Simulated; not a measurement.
Values are calculated unless marked as measured or tabulated.
Task: The mean radii <r> (bohr) of the occupied orbitals of an atom or ion are listed with their occupations. Code: a radial shooting solver on a logarithmic mesh with Libxc functionals. Model: scalar-relativistic Kohn-Sham, r2SCAN, spin-polarised, spherical densities, finite nucleus; meta-GGA in the generalised Kohn-Sham scheme; Fermi nuclear charge, rms radius of each element as measured or else 0.836 A^(1/3) + 0.57 fm.

| orbital | occ. | <r> |
|---|---|---|
| 1s up | 1 | 0.01457 |
| 1s down | 1 | 0.01457 |
| 2s up | 1 | 0.06119 |
| 2s down | 1 | 0.06119 |
| 2p up | 3 | 0.05640 |
| 2p down | 3 | 0.05640 |
| 3s up | 1 | 0.1577 |
| 3s down | 1 | 0.1577 |
| 3p up | 3 | 0.1610 |
| 3p down | 3 | 0.1610 |
| 3d up | 5 | 0.1463 |
| 3d down | 5 | 0.1463 |
| 4s up | 1 | 0.3438 |
| 4s down | 1 | 0.3438 |
| 4p up | 3 | 0.3683 |
| 4p down | 3 | 0.3683 |
| 4d up | 5 | 0.3841 |
| 4d down | 5 | 0.3841 |
| 4f up | 7 | 0.3878 |
| 4f down | 7 | 0.3878 |
| 5s up | 1 | 0.7337 |
| 5s down | 1 | 0.7337 |
| 5p up | 3 | 0.8264 |
| 5p down | 3 | 0.8263 |
| 5d up | 5 | 0.9960 |
| 5d down | 5 | 0.9957 |
| 6s up | 1 | 1.683 |
| 6s down | 1 | 1.685 |
| 6p up | 3 | 2.091 |
| 6p down | 3 | 2.071 |
| 7s up | 1 | 4.316 |

Name the element and its charge. Open shells, if any, are filled with parallel spins first.

Result: Z = 88, radium, charge +1: Ra+ in [Rn] 7s1. The 1s radius gives Z: for a bare nucleus <r> = (2 gamma + 1)/(2Z) with gamma = sqrt(1 - (Z/c)^2), 0.01439 bohr for Z = 88, and screening makes it slightly larger (0.01457 here). The occupations add up to 87, and the charge is Z minus that.

Timing: the calculation behind this took 0.28 s on one thread (processor not recorded).
